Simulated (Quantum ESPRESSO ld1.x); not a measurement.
Results of a calculation; reference values are marked as such.
All-electron atom: Rn II in [Xe] 4f14 5d9 6s2 6p5 6d1 (not the ground configuration). Code: ld1.x of Quantum ESPRESSO 7.5. Model: Dirac Kohn-Sham, Slater X-alpha with alpha = 1, spin-unpolarised, spherical densities, point nucleus; open shells are shared between the two j in proportion to 2j + 1.

Radial electron density D(r) = 4 pi r^2 rho(r):

```
   r/bohr * D(r) (the largest magnitude, 164, reaches the edge; | marks zero)
0.0006848 |  *
0.0007972 |   *
0.0009356 |    *
 0.001098 |     *
 0.001278 |       *
   0.0015 |        *
 0.001746 |          *
 0.002049 |             *
 0.002405 |                *
 0.002799 |                   *
 0.003285 |                      *
 0.003855 |                          *
 0.004488 |                              *
 0.005267 |                                  *
 0.006181 |                                     *
 0.007195 |                                        *
 0.008444 |                                          *
  0.00983 |                                          *
  0.01154 |                                          *
  0.01354 |                                        *
  0.01576 |                                       *
  0.01849 |                                     *
   0.0217 |                                      *
  0.02526 |                                        *
  0.02965 |                                            *
  0.03479 |                                                 *
   0.0405 |                                                     *
  0.04753 |                                                      *
  0.05534 |                                                    *
  0.06494 |                                               *
   0.0762 |                                           *
  0.08871 |                                            *
   0.1041 |                                                *
   0.1222 |                                                   *
   0.1422 |                                                  *
   0.1669 |                                           *
   0.1943 |                                  *
    0.228 |                              *
   0.2676 |                                 *
   0.3115 |                                    *
   0.3656 |                                  *
    0.429 |                          *
   0.4994 |                  *
   0.5861 |            *
   0.6877 |          *
   0.8006 |         *
   0.9396 |       *
    1.094 |     *
    1.284 |   *
    1.506 |  *
    1.754 | *
    2.058 | *
    2.415 |*
    2.811 |*
    3.299 *
    3.872 *
    4.507 *
    5.289 *
    6.157 *
    7.226 *
     8.48 *
    9.872 *
```

D(r) has 4 maxima, at r = 0.00991, 0.0460, 0.128, 0.322 bohr, and minima at 0.0199, 0.0819, 0.230 bohr, inside which lie 2.05, 11.01, 30.11 electrons.

The run behind this needed 0.9 s on one thread (processor not recorded).
